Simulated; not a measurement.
Reactions of C$_{2}$H$_{7}$BOS (`COB(C)S`).

Program: an electronic-structure code. Geometries: PBE0-D4/def2-TZVP. ΔE: electronic, gas phase. CCSD(T)/CBS is the MP2 limit (def2-TZVPP, def2-QZVPP) plus CCSD(T) − MP2 in def2-TZVPP, frozen cores. This one scheme is used for every species. Functionals use def2-TZVPP. Elements past krypton have def2 core potentials. For Br, Se, Sn, V outer-core shells are correlated without core-valence functions, which leaves a few kJ/mol of doubt a bond. Scalar relativity is left out up to krypton. Each species was taken in one conformer, which may not be the lowest.

```csv
reaction,PBE-D4 (eV),r2SCAN-D4 (eV)
`COB(C)S` + NH₃ → `COB(N)S` + CH₄,-0.89,-0.93
`COB(C)S` + `[NH]=[V]([NH2])([NH2])[NH2]` → `C[N]=[V]([NH2])([NH2])[NH2]` + `COBS`,0.51,0.57
`COB(C)S` + CH₃OH → `COB(C)OC` + H₂S,-0.53,-0.61
`COB(C)S` + `N[SiH](O)Cl` → `CO[SiH](N)Cl` + `CB(O)S`,0.08,0.08
`COB(C)S` + H₂ → `CBS` + CH₃OH,1.11,1.17
`COB(C)S` + HBr → `COB(S)Br` + CH₄,-0.75,-0.77
`COB(C)S` + `[NH]=[V]([NH2])([NH2])[NH2]` → `C[N]=[V]([NH2])([NH2])[NH2]` + `CB(O)S`,-0.50,-0.48
`COB(C)S` + H₂ → `CBOC` + H₂S,0.61,0.62
`COB(C)S` + `[Cl][SnH2][SeH]` → `C[Se][SnH2][Cl]` + `COBS`,0.56,0.62
```

(1) Give the CCSD(T)/CBS values in the same order. (Estimate.)

Largest T1 diagnostic: 0.032, for `[NH]=[V]([NH2])([NH2])[NH2]`, so its coupled-cluster energy is less sure.

Results:

(1) The calculation gave: -0.88, 0.55, -0.62, 0.10, 1.12, -0.76, -0.48, 0.55, 0.57 eV.

Wall-clock times of runs on species here (2 to 15 atoms): PBE-D4/def2-TZVPP single point (20 runs), 0.1 to 8 s each on 2 to 4 threads, plus one NVIDIA H100 GPU for 2 of the runs; PBE0-D4/def2-TZVP vibrational analysis (19 runs), 0.15 s to 3.1 min each on 2 to 4 threads, plus one NVIDIA H100 GPU for 2 of the runs. They ran on various AMD EPYC and Arm Neoverse processors (where recorded). Some hosts and some GPUs were shared, so the times are rough. The program was a development build.
